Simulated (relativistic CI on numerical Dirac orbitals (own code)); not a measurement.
# Inner-shell lines of Zr22+

These numbers are calculated, not measured: Dirac-Coulomb-Breit CI, KLI orbitals optimised for each configuration, a model potential for QED, valence Slater integrals scaled by 0.85 (own radial code, finite nucleus).

Configurations in the expansion (outside the closed core 1s2 2s2 3s2 3p6): 2p⁶, 2p⁵3d, 2p⁵4s, 2p⁵4d. Levels of other configurations are missing.

The table holds the strongest lines. The upper levels have an inner-shell vacancy. Auger decay, open to those above the ionisation limit, is not computed, and radiative decays to configurations outside the model are missing too. Absolute energies can be off by a few tenths of a per cent, so close lines can change order. LS names give the leading component, which can be well under half, for lower levels too. Brackets number the levels in order of energy.

```json
{"λ (Å)": "5.75411", "Upper": "2p⁵3d ³P°1 [3]", "Lower": "2p⁶ ¹S0 [1]", "A (s⁻¹)": "1.50e+11", "gA (s⁻¹)": "4.49e+11"}
{"λ (Å)": "5.70221", "Upper": "2p⁵3d ¹P°1 [9]", "Lower": "2p⁶ ¹S0 [1]", "A (s⁻¹)": "1.18e+14", "gA (s⁻¹)": "3.53e+14"}
{"λ (Å)": "5.50635", "Upper": "2p⁵3d ¹P°1 [13]", "Lower": "2p⁶ ¹S0 [1]", "A (s⁻¹)": "9.64e+13", "gA (s⁻¹)": "2.89e+14"}
{"λ (Å)": "4.83077", "Upper": "2p⁵4s ¹P°1 [15]", "Lower": "2p⁶ ¹S0 [1]", "A (s⁻¹)": "1.65e+12", "gA (s⁻¹)": "4.94e+12"}
{"λ (Å)": "4.68574", "Upper": "2p⁵4d ³P°1 [17]", "Lower": "2p⁶ ¹S0 [1]", "A (s⁻¹)": "8.79e+10", "gA (s⁻¹)": "2.64e+11"}
{"λ (Å)": "4.67654", "Upper": "2p⁵4s ³P°1 [23]", "Lower": "2p⁶ ¹S0 [1]", "A (s⁻¹)": "2.30e+13", "gA (s⁻¹)": "6.89e+13"}
{"λ (Å)": "4.67329", "Upper": "2p⁵4d ¹P°1 [25]", "Lower": "2p⁶ ¹S0 [1]", "A (s⁻¹)": "2.29e+13", "gA (s⁻¹)": "6.88e+13"}
{"λ (Å)": "4.53325", "Upper": "2p⁵4d ³D°1 [29]", "Lower": "2p⁶ ¹S0 [1]", "A (s⁻¹)": "2.68e+13", "gA (s⁻¹)": "8.03e+13"}
```

The run behind this took 0.16 s on one thread (processor not recorded).
